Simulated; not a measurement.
Calculated with an electronic-structure code (gas phase, PBE0-D4/def2-TZVP geometries, no zero-point term in ΔE). CCSD(T)/CBS adds triple-zeta CCSD(T) − MP2 to the extrapolated MP2 energy (def2 sets, frozen cores). This one scheme is used for every species. One conformer a species, not always the lowest.

Consider the hydrogenolysis of a C–O bond: `CC1(O)[SiH2][SiH2]1` + H₂ → `CC1[SiH2][SiH2]1` + H₂O.

```tsv
species	CCSD(T)/CBS(def2) energy (Eh)
`CC1(O)[SiH2][SiH2]1`	-734.18295
H₂	-1.17544
`CC1[SiH2][SiH2]1`	-659.02773
H₂O	-76.37941
```

(1) Work out ΔE.

Largest T1 diagnostic among the species: 0.013.

Results:

(1) ΔE = (-659.02773) + (-76.37941) − (-734.18295) − (-1.17544) = -0.04875 Eh = -30.6 kcal/mol.

The D4 term adds +1.7 kcal/mol with B3LYP and +0.9 kcal/mol with PBE0; it sums over pairs of atoms, weighted by their polarisabilities, and B3LYP, whose exchange is more repulsive, gets the larger term. In def2-TZVPP, CCSD(T) changes the Hartree–Fock value by +3.9 kcal/mol (the triples alone add +1.3 kcal/mol) and MP2 changes it by +3.1 kcal/mol. From PBE to PBE0 (25 % exact exchange), in def2-TZVPP and without D4, ΔE moves by −2.4 kcal/mol.

B3LYP here is the variant with VWN-RPA as its local correlation; programs differ in this.

Wall-clock times of runs on species here (2 to 13 atoms): PBE0-D4/def2-TZVP vibrational analysis (3 runs), 0.15 s to 3.4 min each; CCSD(T)/def2-TZVPP single point (4 runs), 0.1 s to 3.8 min each. They ran on 2 to 4 threads of AMD EPYC 7R43 or Arm Neoverse V2 (where recorded). Some hosts were shared with other jobs. The program was a development build.
